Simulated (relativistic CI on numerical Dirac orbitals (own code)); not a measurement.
Calculated at this level of theory: Dirac-Coulomb-Breit CI, KLI orbitals optimised for each configuration, model QED, unscaled Slater integrals (own radial code, finite nucleus).

The strongest absorption lines from the ground level of an ion, among the configurations computed and to levels below about 1720 eV (vacuum wavelength in nm, gf): 1.1579 (1.7), 1.1612 (2.2), 1.1637 (3.2), 1.1709 (0.38), 1.1888 (0.37), 1.2850 (0.79), 2.7163 (2.8), 2.7543 (1.4).

Q: Which ion is it?
A. No67+
B. Cm61+
C. Hs73+
D. Fl79+

A: C. Hs73+ has 35 electrons and the ground level 4s²4p⁵ ²P°3/2; the strongest line goes to 4s²4p⁴4d ²D5/2. The pattern of lines fixes the number of electrons, and along that sequence the line energies rise steadily with the charge (about as its square where n changes within one kind of shell, about linearly where n is kept but much faster in heavy ions where fine structure, which grows about as Z⁴, sets the gap, and irregularly where shells cross), which fixes Z. Configurations outside the model, such as inner-shell arrays, can give stronger lines. At this charge energies of transitions that change n are usually good to better than 1 %, and those within a shell (Δn = 0) to a few per cent.

LS names give the leading component of a level, which can be under half, so a name can repeat, a term be missing and a line seem to break the LS rules.

Timing: the calculation behind this took 2.1 s of wall time on one thread of AMD EPYC 7R43 (Zen 3). The host was shared with other jobs, which can slow a run.
